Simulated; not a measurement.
Results of a calculation; reference values are marked as such.
Species: Ni IV. Configuration: [Ar] 3d7.

Code: a radial shooting solver on a logarithmic mesh with Libxc functionals. Model: non-relativistic Kohn-Sham, PBEsol, spin-unpolarised, spherical densities, point nucleus.

Energy parts (Ry):
| part | energy |
|---|---|
| total | -3008.72902 |
| kinetic | 3006.37132 |
| electron-nucleus | -7112.00256 |
| Hartree | 1217.55041 |
| exchange-correlation | -120.64819 |

Orbitals (lengths in bohr, moments of r in powers of bohr; <r^-3> diverges for s and p1/2):
orbital,occ.,eigenvalue (Ry),<r^-3>
1s,2,-599.3592,-
2s,2,-73.65849,-
2p,6,-64.69851,597.1
3s,2,-10.81489,-
3p,6,-8.06758,77.12
3d,7,-3.47858,7.894
4s,0,-2.40870,-
4p,0,-1.84120,7.925

The highest occupied level is 3d at -47.329 eV. The density falls to 0.001 e/bohr^3 at r = 2.67 bohr. Summed over all electrons, <r^2> = 13.05 bohr^2, which gives a Langevin (diamagnetic) susceptibility term of -10.3 x 10^-6 cm^3/mol. Virial ratio -V/T = 2.00078.

The run behind this took 0.11 s (wall time) on one thread (processor not recorded).
